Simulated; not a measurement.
Valence configurations of Fm+ (all share [Rn]). Calculated with a radial shooting solver on a logarithmic mesh with Libxc functionals: scalar-relativistic Kohn-Sham, r2SCAN, spin-unpolarised, spherical densities, finite nucleus; meta-GGA in the generalised Kohn-Sham scheme; Fermi nuclear charge, rms radius 5.89 fm (estimated from 0.836 A^(1/3) + 0.57 fm). Energies are relative to 5f12 7s1; eigenvalues in eV.

| valence | E (eV) | e(5f) | e(6d) | e(7p) | e(7s) |
|---|---|---|---|---|---|
| 5f12.5 7s0.5 | -0.833 | -9.084 | - | - | -8.379 |
| 5f12 7s1 | 0.000 | -11.900 | - | - | -9.352 |
| 5f12 7p1 | 4.293 | -13.680 | - | -5.921 | - |
| 5f11 7s2 | 4.703 | -17.983 | - | - | -11.112 |
| 5f11 6d1 7s1 | 7.591 | -16.611 | -7.435 | - | -10.276 |
| 5f11 7s1 7p1 | 9.978 | -19.749 | - | -6.732 | -11.904 |
| 5f10.5 6d1.5 7s1 | 12.628 | -18.950 | -8.092 | - | -10.668 |
| 5f10.5 6d0.5 7s1 7p1 | 15.560 | -22.157 | -10.209 | -6.881 | -12.311 |
| 5f10 7s1 7p2 | 26.374 | -27.867 | - | -8.142 | -14.233 |
| 5f9.5 6d0.5 7s1 7p2 | 34.260 | -30.335 | -13.758 | -8.267 | -14.595 |

NIST lists [Rn] 5f12 7s1 as the ground configuration; this level of theory puts 5f12.5 7s0.5 lower, by 0.833 eV. The energies are those of spherical spin-averaged densities, not of single terms.

Run times: 10 timed runs behind this needed 0.15 to 0.18 s of wall time each (median 0.17 s), on one thread (processor not recorded).
